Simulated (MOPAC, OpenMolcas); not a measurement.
**A ladder of methods for C3H7B (SMILES C=CBC)**

The species is C3H7B (11 atoms), meant as a singlet with charge 0. As SMILES, `C=CBC`. Geometry: relaxed at PBE0-D4/def2-TZVP. This is one conformer, not always the lowest.

Quantity: the HOMO–LUMO gap, in eV. The values are calculated.

```
                              level             kind     program  value (eV)   CPU time
                               MNDO   semi-empirical       MOPAC       10.53          –
                                PM6   semi-empirical       MOPAC       10.46          –
    HF/6-31G* (spherical functions)     Hartree–Fock  OpenMolcas       12.92      3.4 s
 SVWN5/6-31G* (spherical functions)              LDA  OpenMolcas        4.55       16 s
revPBE/6-31G* (spherical functions)              GGA  OpenMolcas        4.63       24 s
r2SCAN/6-31G* (spherical functions)         meta-GGA  OpenMolcas        5.06       29 s
M06-2X/6-31G* (spherical functions)  hybrid meta-GGA  OpenMolcas        8.85       28 s
B2PLYP/6-31G* (spherical functions)    double hybrid  OpenMolcas        9.01       14 s
```

The values span 4.55 to 12.92 eV. Orbital gaps aren't excitation energies, and those of double hybrids come from the SCF part alone; they tend to grow with the share of exact exchange. CPU times are rough (shared hosts).

Wall time of the runs with 11 atoms in the input: OpenMolcas (6 runs), 3.6 to 29 s each on one thread of Intel Xeon 6975P-C (Granite Rapids). The machines were shared, so the times are rough.
